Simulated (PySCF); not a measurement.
An unknown is described by computed data only.

Formula: C4H13NSi2.

| Item | Value |
| --- | --- |
| 1H NMR | chemical shifts (computed TMS as zero) by class: 4.79 (2 H), 4.60 (3 H), 2.47 (2 H), 2.15 (1 H), 1.89 (1 H), 1.83 (1 H), 1.74 (2 H), -0.66 (1 H) ppm [GIAO PBE0/pcSseg-1] |
| 13C NMR | chemical shifts (computed TMS as zero) by class: 24.0 (2 C), 22.4 (1 C), 16.9 (1 C) ppm [GIAO PBE0/pcSseg-1] |
| Rotational structure | rotational constants A, B, C: 3.139, 1.045, 0.863 GHz [PBE0-D3(BJ)/def2-SVP] |
| Polarisability | 106.0 au [PBE0/def2-SVPD] |
| NMR, other nuclei | isotropic shieldings of nuclei other than C and H, by class: 268 (1 N), 377 (1 Si), 407 (1 Si) ppm [GIAO PBE0/pcSseg-1] |
| Dipole | 0.18 D [PBE0/def2-SVPD] |

Electronic properties: PySCF, gas phase, density fitting. Levels stand in brackets. One conformer (not necessarily the lowest) at the PBE0-D3(BJ)/def2-SVP geometry, without solvent, vibrations or thermal averaging. NMR values are class means; diastereotopic atoms form classes of their own.

Question: What is the compound? Reason from the data.

Answer: Numbering: `[SiH3:1][NH:2][SiH2:3][CH:4]1[CH2:5][CH2:6][CH2:7]1`. Its formula, C4H13NSi2, gives 1 degree of unsaturation: 1 ring and 0 π bonds in the structure found. 4 carbons fall into 3 classes; from least to most shielded: four-membered-ring carbon [C5/C7] (24.0 ppm, 2 C, up to 2.3 ppm apart in this geometry), four-membered-ring carbon [C6] (22.4 ppm), ring sp3 carbon bound to silicon [C4] (16.9 ppm). Hydrogen classes from least to most shielded: 2 H on an SiH2 silicon, Si3 (4.79 ppm), 3 H on an SiH3 silicon, Si1 (4.60 ppm), 2 H on 2 four-membered-ring carbons, C5/C7 (2.47 ppm), 1 H on a four-membered-ring carbon, C6 (2.15 ppm), 1 H on an sp3 carbon bound to silicon, C4 (1.89 ppm), 1 H on a four-membered-ring carbon, C6 (1.83 ppm), 2 H on 2 four-membered-ring carbons, C5/C7 (1.74 ppm), 1 H on a nitrogen bridging silicon atoms, N2 (-0.66 ppm). The other shieldings belong to: 268 ppm, nitrogen bridging silicon atoms [N2]; 377 ppm, SiH2 silicon [Si3]; 407 ppm, SiH3 silicon [Si1]. The optimised geometry has point group C1 and is an asymmetric top. Structure: `[SiH3]N[SiH2]C1CCC1`. Computed isomers that give other values at the same levels: `[SiH3][SiH2]N1CCCC1` (13C chemical shifts (computed TMS as zero) by class: 52.5 (2 C), 26.9 (2 C) ppm). The assignments are read from this structure; whether some other isomer fits the data as well wasn't checked.

Conformer computed: `[SiH3:1][NH:2][SiH2:3][CH:4]1[CH2:5][CH2:6][CH2:7]1`: Si1–N2–Si3–C4 -16°, N2–Si3–C4–C5 71°.

Wall-clock times with 20 atoms in the input: PBE0/pcSseg-1 NMR shielding (2 runs), 30 to 31 s each; PBE0-D3(BJ)/def2-SVP geometry optimisation, 2.5 min; TDDFT PBE0/def2-SVPD, 3.2 min. They ran on one thread of Arm Neoverse V2 (where recorded). This isn't a like-for-like benchmark. Some hosts were shared, so the times are rough.
